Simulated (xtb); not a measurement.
Br$_{2}$Hg (SMILES [Br][Hg][Br]), singlet, geometry from GFN2-xTB (such geometries of metal compounds can be far from the true shape), atoms displaced at random by about 0.05 Å a coordinate.

The xtb input:
```
$ xtb mol.xyz --gfn 2 --opt --json

# file mol.xyz
3

Hg    -0.05763372    -0.02712811     0.03127267
Br     0.05047748    -0.01066090     2.49225868
Br    -0.05101320     0.00770889    -2.36673279
```

Problem. Give the total energy at the end of the optimisation at the level xtb 6.7.1 with GFN2-xTB.

Solution. -9.033275 Ha

Problem. Give the HOMO-LUMO gap at the level GFN2-xTB.

Solution. 4.47 eV
